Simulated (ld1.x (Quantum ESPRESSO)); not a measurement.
# zinc (Zn): TM pseudisation with PBE, scalar-relativistic reference atom.

zinc (Zn), norm-conserving Troullier–Martins (Kleinman–Bylander form), made with ld1.x (Quantum ESPRESSO) 7.5 (PBE, scalar-relativistic). Core [Ne] 3s2, reference 3p6 3d10 4s1 4p0 (charge +1). Waves: 4s (bound): rc 1.40 bohr; 3p (bound): rc 0.90 bohr; 3d (bound): rc 0.70 bohr. Local part: all-electron potential smoothed inside 0.75 bohr (lloc = -1). Core correction: none.

All-electron outer shells of the reference configuration (PBE, scalar-relativistic, ld1.x):

```csv
shell,level (eV),outermost node (bohr),outermost maximum (bohr)
3s,-138.90,0.28,0.59
3p,-93.08,0.25,0.59
3d,-19.76,–,0.57
4s,-14.00,0.84,1.99
4p,-7.78,0.91,2.55
```

What the tests gave:

* Cutoffs needed: over 300 Ry and over 300 Ry (the cutoffs (Ry, on a coarse ladder) from which the occupation-weighted sum of valence levels, in a spherical-Bessel basis at the reference potential, stays within 10 and 1 mRy of its value at 400 Ry)
* Ghost test: ghost state, extra bound levels that the all-electron valence spectrum of the same l lacks: s at -237.1 eV; a true bound ghost makes a file unfit for plane-wave use (spherical-Bessel basis up to 400 Ry, 20 bohr box)
* Largest excitation error: -50 meV (all-electron minus pseudo) for 3p5 3d10 4s2 4p0, out of 7 test configurations

Generation and tests took about 3.8 s on one core of a shared server CPU.
